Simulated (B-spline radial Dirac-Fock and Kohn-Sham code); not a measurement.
Pa²⁺ in Watson spheres of different radius

Level of theory: ΔSCF Dirac-Fock with Breit, self-energy and vacuum polarisation, finite nucleus, configuration average; an atomic code on a B-spline grid. The ion, [Rn] 5f2 6d1, sits in a hollow sphere of charge Q = -2, a simple model of the Madelung potential. Inside the sphere an electron's potential energy is raised by the constant 14.40·|Q|/R eV, so binding energies fall by about that much as long as the orbitals stay inside.

```csv
radius (Å),14.40 |Q|/R (eV),1s (eV),2s (eV),2p1/2 (eV),2p3/2 (eV),3s (eV),3p1/2 (eV),3p3/2 (eV),3d3/2 (eV),3d5/2 (eV),4s (eV),4p1/2 (eV),4p3/2 (eV),4d3/2 (eV),4d5/2 (eV),4f5/2 (eV),4f7/2 (eV),5s (eV),5p1/2 (eV),5p3/2 (eV),5d3/2 (eV),5d5/2 (eV),5f (eV),6s (eV),6p1/2 (eV),6p3/2 (eV),6d (eV)
1.6,18.00,112596.7,21117.2,20316.2,16733.5,5375.2,5014.0,4183.7,3613.4,3446.2,1394.8,1232.2,1015.1,754.7,714.6,370.6,360.6,315.6,251.0,201.1,103.4,95.98,2.54,50.46,30.00,21.38,1.89
1.8,16.00,112597.5,21118.0,20317.0,16734.4,5376.1,5014.9,4184.5,3614.3,3447.1,1395.7,1233.1,1016.0,755.6,715.5,371.5,361.5,316.5,251.9,202.0,104.3,96.91,3.51,51.48,31.04,22.42,2.38
```

From the smallest to the largest radius 1s moves by +0.9 eV, while the constant potential alone would give +2.0 eV; the difference comes from charge outside the sphere and its screening.

Values without a named source are computed, but for edge energies of neutral atoms, which are taken from tables.
